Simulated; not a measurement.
Program: an electronic-structure code.

input.yaml

```yaml
crystal:
  periodic: [false, false, false]
  atoms:
    - { symbol: B, position_ang: [0.04138, 0.315216, 0.017363] }
    - { symbol: H, position_ang: [0.623481, 0.87072, 0.922889] }
    - { symbol: F, position_ang: [0.684447, -0.043447, -1.096255] }
    - { symbol: F, position_ang: [-1.294666, 0.269091, -0.010959] }
    - { symbol: S, position_ang: [0.266124, -2.231604, 1.249224] }
    - { symbol: H, position_ang: [0.236816, -2.78122, 0.003177] }
    - { symbol: H, position_ang: [-1.093581, -2.235956, 1.327859] }
basis:
  gaussian: { orbitals: def2-SVP }
hamiltonian:
  xc: pbe
  dispersion: d4
neb:
  order_check: false
  images: 0
  f_tol: 0.03
  max_iterations: 8
  initial_path: linear
  final_atoms:
    - { symbol: B, position_ang: [0.09385313, -0.64987035, -0.6670651] }
    - { symbol: H, position_ang: [-0.39507763, 0.26542224, 2.53198664] }
    - { symbol: F, position_ang: [1.01685286, 0.23343507, -1.03715916] }
    - { symbol: F, position_ang: [-1.18718798, -0.29177488, -0.72426752] }
    - { symbol: S, position_ang: [0.61772865, -2.29674827, -0.11367782] }
    - { symbol: H, position_ang: [-0.65179147, -2.72725648, 0.12496323] }
    - { symbol: H, position_ang: [-0.03037657, -0.37040732, 2.29851773] }
```

Command:

```bash
$ dft run input.yaml --threads 1 --pin off --max-ram 2048MiB --backend cpu --events-out ev --progress --plain --runs-dir out
```

What does the program answer?

The program refused the input.

```
Error: invalid value for `neb.images`: must be ≥ 1; got 0
```

Run time: the PBE-D4/def2-SVP path search behind this (7 atoms in its input) lasted 0.02 s of wall time on one thread of Arm Neoverse V2. The host was shared with other jobs. The program was a development build.
